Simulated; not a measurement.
Start from `C=N[SiH2]Br` and change one atom or group to get `C=N[SiH2]C`.

PBE0-D4/def2-TZVP geometries, multiplicity 1. Each molecule was computed in one conformer, which needn't be the lowest.

Scalar relativity is left out up to krypton.

| property | `C=N[SiH2]Br` |
| --- | --- |
| LUMO energy (PBE0/def2-TZVPP) / eV | -1.44 |
| HOMO energy (B3LYP/def2-TZVPP) / eV | -7.37 |
| size of the dipole moment (PBE/def2-TZVPP) / D | 2.24 |
| HOMO energy (PBE/def2-TZVPP) / eV | -6.17 |
| ideal-gas entropy at 298 K and 1 bar (rigid rotor, harmonic PBE0-D4/def2-TZVP) / J/(mol·K) | 328 |
| LUMO energy (B3LYP/def2-TZVPP) / eV | -1.67 |

Question: What does the change do to each property? (Estimate.)

Answer: Computed: 
```
                                                                                  property  `C=N[SiH2]C`  shift
                                                        LUMO energy (PBE0/def2-TZVPP) / eV         -0.84   0.60
                                                       HOMO energy (B3LYP/def2-TZVPP) / eV         -6.87   0.50
                                            size of the dipole moment (PBE/def2-TZVPP) / D          1.04  -1.20
                                                         HOMO energy (PBE/def2-TZVPP) / eV         -5.67   0.50
ideal-gas entropy at 298 K and 1 bar (rigid rotor, harmonic PBE0-D4/def2-TZVP) / J/(mol·K)           321     -7
                                                       LUMO energy (B3LYP/def2-TZVPP) / eV         -1.10   0.57
```

With PBE0 the HOMO rises by 0.51 eV and the LUMO rises by 0.60 eV, so the gap widens by about 0.09 eV. PBE moves the HOMO by 0.50 eV and ωB97M-V by 0.50 eV. The zero-point energy changes by 92.5 kJ/mol with +9 modes. Dipoles are sizes alone; their direction can turn.

B3LYP here is the variant with VWN-RPA as its local correlation; programs differ in this.

Spin–orbit coupling is left out; it splits and shifts lone-pair levels of the heavy atoms by tenths of an eV.

Positive LUMOs are unbound, so they and the gaps depend on the basis.

Wall-clock times of runs on species here (8 to 11 atoms): PBE0-D4/def2-TZVPP single point (2 runs), 1.9 to 2.5 s each; B97M-V/def2-TZVPP single point (2 runs), 7 to 7.5 s each; wB97M-V/def2-TZVPP single point (2 runs), 7.5 to 9 s each; PBE0-D4/def2-TZVP relaxation (2 runs), 18 to 20 s each; PBE0-D4/def2-TZVP vibrational analysis (2 runs), 72 s to 2 min each. They ran on 4 threads of Arm Neoverse V2 (where recorded). Some hosts were shared, and the program was a development build.
